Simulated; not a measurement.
Reactions of CH2OSSe (`OC(S)=[Se]`).

Calculated with an electronic-structure code (gas phase, PBE0-D4/def2-TZVP geometries, no zero-point term in ΔE). CBS: MP2 limit from def2 TZ/QZ plus the TZ coupled-cluster correction, frozen cores. This one scheme is used for every species, atoms too. DFT in def2-TZVPP. No spin–orbit coupling; open shells (•) take unrestricted orbitals. Spin–orbit coupling would lower the free atoms: a little for C, O, S; clearly for Se. For Se outer-core shells are correlated without core-valence functions, so the limit isn't a true one: a few kJ/mol of doubt a bond, and 10 to 20 or more in all where bonds break to atoms. Scalar relativity is left out up to krypton. One conformer a species, not always the lowest.

```tsv
reaction	LDA (SPW92) (kcal/mol)	ωB97X-V (kcal/mol)	MP2/CBS(def2) (kcal/mol)
`OC(S)=[Se]` + H–F → `FC(S)=[Se]` + H₂O	11.8	11.5	12.8
`OC(S)=[Se]` → `O=C(S)[SeH]`	-0.4	-3.6	-0.1
`OC(S)=[Se]` + H₂O → `OC(O)=[Se]` + H₂S	-6.0	-7.3	-0.3
`OC(S)=[Se]` + H₂ → `SC=[Se]` + H₂O	-4.7	-7.7	-10.9
`OC(S)=[Se]` → C• + 2 H• + O• + S• + Se•	596.7	488.1	507.5
`OC(S)=[Se]` + NH₃ → `NC(O)=[Se]` + H₂S	-12.5	-13.3	-8.1
```

**Question.** Give the CCSD(T)/CBS values in the same order. (Estimate.)

**Answer.** The calculation gave: 11.9, -1.5, -2.9, -11.6, 488.8, -9.8 kcal/mol.

Largest T1 diagnostic: 0.017, for `OC(S)=[Se]`.

Wall-clock times of runs on species here (2 to 7 atoms): PBE0-D4/def2-TZVPP single point (11 runs), 0.05 to 4.7 s each; PBE0-D4/def2-TZVP vibrational analysis (11 runs), 0.15 s to 2.2 min each. They ran on 2 threads of various AMD EPYC, Arm Neoverse and Intel Xeon processors (where recorded). Some hosts were shared, and the program was a development build.
